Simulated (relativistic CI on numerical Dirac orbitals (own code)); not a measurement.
# Slater and spin-orbit integrals, Db⁶⁶⁺

Computed by Dirac-Coulomb-Breit CI, orbitals from a KLI potential per configuration, model QED, unscaled Slater integrals (own radial code, finite nucleus).

Slater integrals F^k, G^k are unscaled and averaged over j, outside the closed core [Ar] 3d10; ζ comes from projecting the Hamiltonian with its Breit term on Σ l·s of the shell.

- 4s²4p⁶4d³: F^2(4d,4d) = 389500, F^4(4d,4d) = 265390, ζ(4d) = 374370 cm⁻¹; <r>(4d) = 0.2544, <r^2>(4d) = 0.07419 (bohr units).
- 4s²4p⁶4d²4f: F^2(4d,4d) = 389310, F^4(4d,4d) = 265250, ζ(4d) = 374040, F^2(4d,4f) = 395020, F^4(4d,4f) = 255280, G^1(4d,4f) = 372750, G^3(4d,4f) = 266390, G^5(4d,4f) = 198640, ζ(4f) = 83178 cm⁻¹; <r>(4d) = 0.2545, <r^2>(4d) = 0.07428, <r>(4f) = 0.2317, <r^2>(4f) = 0.06043 (bohr units).
- 4s²4p⁵4d⁴: ζ(4p) = 3.3395e+06, F^2(4d,4d) = 389460, F^4(4d,4d) = 265360, F^2(4p,4d) = 388170, G^1(4p,4d) = 474180, G^3(4p,4d) = 304240, ζ(4d) = 373640 cm⁻¹; <r>(4p) = 0.2531, <r^2>(4p) = 0.07308, <r>(4d) = 0.2544, <r^2>(4d) = 0.0742 (bohr units).

Q: Give the Racah parameters of the d shell in 4s²4p⁶4d³.

A: B = F²/49 − 5F⁴/441 = 4940 cm⁻¹ and C = 35F⁴/441 = 21062 cm⁻¹.

Averages of the first 10 configurations, taken without configuration mixing, which lowers the lowest level and can move excited configurations by several eV; other configurations of the list can lie among them:

| Configuration | Parity | States | Average energy above the lowest level (eV) |
| --- | --- | --- | --- |
| 4s²4p⁶4d³ | even | 120 | 212.6 |
| 4s²4p⁶4d²4f | odd | 630 | 615.0 |
| 4s²4p⁵4d⁴ | odd | 1260 | 783.9 |
| 4s4p⁶4d⁴ | even | 420 | 1414.2 |
| 4s4p⁶4d³4f | odd | 3360 | 1812.8 |
| 4s²4p⁶4d4f5s | odd | 280 | 1889.8 |
| 4s²4p⁶4d²5s | even | 90 | 1488.6 |
| 4s²4p⁶4d²5p | odd | 270 | 1770.6 |
| 4s²4p⁶4d²5d | even | 450 | 2038.4 |
| 4s²4p⁵4d³5s | odd | 1440 | 2057.2 |

Timing: the calculation behind this took 1.2 s of wall time on one thread of Intel Xeon 6975P-C (Granite Rapids). The host was shared, so the time is rough.
